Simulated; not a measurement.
H3BOSi, SMILES `B[Si]O` (lower singlet) (charge 0, multiplicity 1). This singlet lies 0.48 eV below the relaxed triplet at the level frozen-core CCSD(T)/cc-pVTZ.

Cartesian coordinates (Å):
SMILES: B[Si]O
```xyz
6

B      1.1580     0.2649     0.2124
Si    -0.4057    -0.8650    -0.3837
O     -1.6599    -0.0501     0.3485
H      1.8188    -0.0352     1.1691
H      1.6080     1.1303    -0.4880
H     -2.5192    -0.4448     0.1799
```
Charge 0, multiplicity 1.

The restricted HF start is unstable towards unrestricted orbitals. CASSCF(2e,2o) has several solutions, depending on which electron pair is correlated. The values below belong to the one this run reached, whose optimised active orbitals need not be the Si lone pair and the empty Si 3p orbital, so the occupations should not be read as the silylene's diradical character.

Q: Give the natural occupations of the active orbitals, the CASSCF energy and the corrected energy for frozen-core fic-MRCISD+Q@CASSCF(2e,2o)/cc-pVTZ // PBE0-D3(BJ)/def2-TZVP run with an electronic-structure code.

A: 
```yaml
natural_occupations: 1.98, 0.02
CASSCF energy: -390.2540 Ha
corrected_energy: -390.7083 Ha
weight_of_the_reference: 0.884
```
